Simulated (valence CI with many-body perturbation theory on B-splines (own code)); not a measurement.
**E1 line list for Rf LXXII**

Computed by relativistic CI+MBPT: five valence electrons over a frozen Dirac-Fock core [Ar] 3d10, a basis of 9 s, 9 p, 8 d, 6 f, 3 g, 1 h functions for each j, with the one-electron correlation potential Σ1, the two-electron term Σ2, the three-electron term Σ3, Breit, model QED; selected CI, second order for the rest (own B-spline code, finite nucleus).

The last digits are not significant, and no measured levels were compared; by estimate large intervals hold to a few tenths of a per cent, small ones and those within an open d or f shell to about a per cent. Among the levels kept, up to 550 cm⁻¹ of a level comes from second order outside the variational space, and about a tenth of that is noise between levels of different J, which matters for small intervals.

Lines 151 to 200 of 224 in falling wavelength, among levels below 10586 × 10³ cm⁻¹, chosen from the strongest by gf and those to the six lowest levels. Wavelengths and rates use the calculated energies. Electric multipoles are in the length gauge, E1 and E2 with the static RPA response of the core. Weak lines are less certain than strong ones. Lines between different terms over intervals too small for the method are left out, as are lines whose strength nearly cancels. Where a level lies close to another of its J and parity, the split of strength between their lines is uncertain. The highest levels of a list are the least certain.

Levels are named by their leading jj configuration (3d3/2^4 stands for four electrons in 3d with j = 3/2), which in mixed levels can hold well under half, so a name can repeat and another be missing. Letters in brackets count levels of one name in rising energy.

```tsv
λ vac (nm)	Upper	Lower	A (s⁻¹)	S (a.u.) with core polarisation	S without
2.939	(4s^2 4p1/2 4p3/2 4f5/2) J=5/2 [b]	(4s^2 4p1/2 4p3/2 4d3/2) J=3/2 [a]	1.72e+11	1.29e-02	1.34e-02
2.927	(4s^2 4p1/2 4p3/2 4f5/2) J=5/2 [b]	(4s^2 4p1/2 4p3/2 4d3/2) J=5/2 [a]	1.72e+11	1.28e-02	1.33e-02
2.918	(4s 4p1/2^2 4p3/2 4d5/2) J=3/2 [b]	(4s 4p1/2^2 4p3/2^2) J=5/2	6.24e+10	3.06e-03	3.19e-03
2.904	(4s^2 4p1/2 4p3/2 4f5/2) J=9/2	(4s^2 4p1/2 4p3/2 4d3/2) J=7/2	2.43e+12	2.94e-01	3.06e-01
2.891	(4s 4p1/2^2 4p3/2 4d5/2) J=5/2 [b]	(4s 4p1/2^2 4p3/2^2) J=5/2	9.54e+10	6.83e-03	7.12e-03
2.867	(4s^2 4p1/2 4d3/2 4d5/2) J=3/2 [b]	(4s^2 4p1/2 4p3/2 4d3/2) J=3/2 [a]	7.89e+10	3.67e-03	3.82e-03
2.833	(4s^2 4p1/2 4p3/2 4f5/2) J=5/2 [c]	(4s^2 4p1/2 4p3/2 4d3/2) J=5/2 [a]	1.07e+11	7.21e-03	7.51e-03
2.830	(4s^2 4p1/2 4p3/2 4f5/2) J=3/2 [b]	(4s^2 4p1/2 4p3/2 4d3/2) J=3/2 [a]	1.18e+11	5.29e-03	5.51e-03
2.642	(4s^2 4p1/2 4p3/2 4f5/2) J=5/2 [a]	(4s 4p1/2^2 4p3/2^2) J=3/2	5.23e+10	2.85e-03	2.97e-03
2.545	(4s^2 4p1/2 4p3/2 4f5/2) J=5/2 [c]	(4s 4p1/2^2 4p3/2^2) J=3/2	5.12e+10	2.50e-03	2.61e-03
1.882	(4s 4p1/2^2 4p3/2 4d3/2) J=5/2 [a]	(4s^2 4p1/2^2 4d5/2) J=5/2	9.86e+08	1.94e-05	2.02e-05
1.879	(4s 4p1/2^2 4p3/2 4d3/2) J=3/2 [a]	(4s^2 4p1/2^2 4d5/2) J=5/2	1.07e+08	1.41e-06	1.47e-06
1.856	(4s 4p1/2^2 4p3/2 4d3/2) J=7/2	(4s^2 4p1/2^2 4d5/2) J=5/2	8.02e+10	2.03e-03	2.12e-03
1.816	(4s 4p1/2^2 4p3/2 4d3/2) J=3/2 [b]	(4s^2 4p1/2^2 4d5/2) J=5/2	1.04e+10	1.23e-04	1.29e-04
1.796	(4s 4p1/2^2 4p3/2 4d3/2) J=5/2 [b]	(4s^2 4p1/2^2 4d5/2) J=5/2	7.92e+09	1.36e-04	1.43e-04
1.665	(4s^2 4p1/2 4d3/2^2) J=5/2	(4s^2 4p1/2^2 4d5/2) J=5/2	1.27e+08	1.74e-06	1.82e-06
1.585	(4s^2 4p1/2 4d3/2^2) J=3/2	(4s^2 4p1/2^2 4d5/2) J=5/2	3.75e+10	2.95e-04	3.09e-04
1.571	(4s 4p1/2^2 4p3/2 4d3/2) J=5/2 [a]	(4s^2 4p1/2^2 4d3/2) J=3/2	4.94e+10	5.67e-04	5.93e-04
1.570	(4s 4p1/2^2 4p3/2 4d5/2) J=5/2 [a]	(4s^2 4p1/2^2 4d5/2) J=5/2	1.55e+12	1.78e-02	1.86e-02
1.570	(4s 4p1/2^2 4p3/2 4d3/2) J=3/2 [a]	(4s^2 4p1/2^2 4d3/2) J=3/2	3.82e+11	2.91e-03	3.04e-03
1.568	(4s 4p1/2^2 4p3/2 4d3/2) J=1/2 [a]	(4s^2 4p1/2^2 4d3/2) J=3/2	1.32e+10	5.03e-05	5.27e-05
1.565	(4s 4p1/2^2 4p3/2^2) J=5/2	(4s^2 4p1/2^2 4p3/2) J=3/2	2.29e+12	2.60e-02	2.72e-02
1.555	(4s 4p1/2^2 4p3/2 4d5/2) J=7/2 [a]	(4s^2 4p1/2^2 4d5/2) J=5/2	4.98e+11	7.39e-03	7.72e-03
1.550	(4s 4p1/2^2 4p3/2 4d5/2) J=3/2 [a]	(4s^2 4p1/2^2 4d5/2) J=5/2	1.00e+12	7.36e-03	7.68e-03
1.535	(4s 4p1/2^2 4p3/2 4d5/2) J=7/2 [b]	(4s^2 4p1/2^2 4d5/2) J=5/2	7.26e+12	1.04e-01	1.08e-01
1.525	(4s 4p1/2^2 4p3/2 4d3/2) J=3/2 [b]	(4s^2 4p1/2^2 4d3/2) J=3/2	5.71e+12	4.00e-02	4.18e-02
1.517	(4s 4p1/2^2 4p3/2^2) J=1/2	(4s^2 4p1/2^2 4p3/2) J=3/2	5.76e+12	1.99e-02	2.07e-02
1.514	(4s 4p1/2^2 4p3/2^2) J=3/2	(4s^2 4p1/2^2 4p3/2) J=3/2	1.06e+13	7.28e-02	7.60e-02
1.511	(4s 4p1/2^2 4p3/2 4d5/2) J=3/2 [b]	(4s^2 4p1/2^2 4d5/2) J=5/2	6.76e+12	4.61e-02	4.81e-02
1.511	(4s 4p1/2^2 4p3/2 4d3/2) J=5/2 [b]	(4s^2 4p1/2^2 4d3/2) J=3/2	1.17e+13	1.19e-01	1.25e-01
1.509	(4s 4p1/2^2 4p3/2 4d3/2) J=1/2 [b]	(4s^2 4p1/2^2 4d3/2) J=3/2	9.41e+12	3.19e-02	3.33e-02
1.504	(4s 4p1/2^2 4p3/2 4d5/2) J=5/2 [b]	(4s^2 4p1/2^2 4d5/2) J=5/2	5.89e+12	5.94e-02	6.20e-02
1.490	(4s^2 4p3/2^3) J=3/2	(4s^2 4p1/2^2 4d5/2) J=5/2	4.98e+09	3.25e-05	3.40e-05
1.433	(4s^2 4p1/2 4d3/2 4d5/2) J=7/2	(4s^2 4p1/2^2 4d5/2) J=5/2	1.05e+09	1.22e-05	1.27e-05
1.428	(4s^2 4p1/2 4d3/2 4d5/2) J=5/2	(4s^2 4p1/2^2 4d5/2) J=5/2	5.20e+11	4.49e-03	4.70e-03
1.428	(4s^2 4p1/2 4p3/2 4d3/2) J=5/2 [a]	(4s^2 4p1/2^2 4p3/2) J=3/2	8.98e+09	7.74e-05	8.11e-05
1.425	(4s^2 4p1/2 4p3/2 4d3/2) J=3/2 [a]	(4s^2 4p1/2^2 4p3/2) J=3/2	9.97e+11	5.70e-03	5.96e-03
1.425	(4s^2 4p1/2 4p3/2 4d3/2) J=1/2 [a]	(4s^2 4p1/2^2 4p3/2) J=3/2	2.44e+09	6.97e-06	7.36e-06
1.420	(4s^2 4p1/2 4d3/2 4d5/2) J=3/2 [a]	(4s^2 4p1/2^2 4d5/2) J=5/2	2.10e+11	1.19e-03	1.24e-03
1.417	(4s^2 4p1/2 4d3/2^2) J=5/2	(4s^2 4p1/2^2 4d3/2) J=3/2	8.35e+12	7.04e-02	7.36e-02
1.391	(4s^2 4p1/2 4p3/2 4f5/2) J=5/2 [a]	(4s^2 4p1/2^2 4d5/2) J=5/2	8.19e+11	6.53e-03	6.83e-03
1.391	(4s^2 4p1/2 4p3/2 4f5/2) J=7/2 [a]	(4s^2 4p1/2^2 4d5/2) J=5/2	2.84e+12	3.02e-02	3.16e-02
1.389	(4s^2 4p1/2 4p3/2 4f5/2) J=7/2 [b]	(4s^2 4p1/2^2 4d5/2) J=5/2	1.19e+13	1.26e-01	1.32e-01
1.386	(4s^2 4p1/2 4p3/2 4f5/2) J=3/2 [a]	(4s^2 4p1/2^2 4d5/2) J=5/2	2.73e+11	1.44e-03	1.50e-03
1.385	(4s^2 4p1/2 4p3/2 4f5/2) J=5/2 [b]	(4s^2 4p1/2^2 4d5/2) J=5/2	1.24e+13	9.74e-02	1.02e-01
1.375	(4s^2 4p1/2 4p3/2 4d3/2) J=5/2 [b]	(4s^2 4p1/2^2 4p3/2) J=3/2	2.10e+13	1.62e-01	1.70e-01
1.370	(4s^2 4p1/2 4d3/2^2) J=1/2	(4s^2 4p1/2^2 4d3/2) J=3/2	2.02e+13	5.12e-02	5.36e-02
1.369	(4s^2 4p1/2 4p3/2 4d3/2) J=3/2 [b]	(4s^2 4p1/2^2 4p3/2) J=3/2	3.10e+13	1.57e-01	1.65e-01
1.369	(4s^2 4p1/2 4d3/2 4d5/2) J=3/2 [b]	(4s^2 4p1/2^2 4d5/2) J=5/2	1.63e+13	8.27e-02	8.65e-02
1.367	(4s^2 4p1/2 4p3/2 4d3/2) J=1/2 [b]	(4s^2 4p1/2^2 4p3/2) J=3/2	2.43e+13	6.14e-02	6.43e-02
```

The calculation behind this took 4.1 min on one thread of Arm Neoverse V1. The host was shared with other jobs.
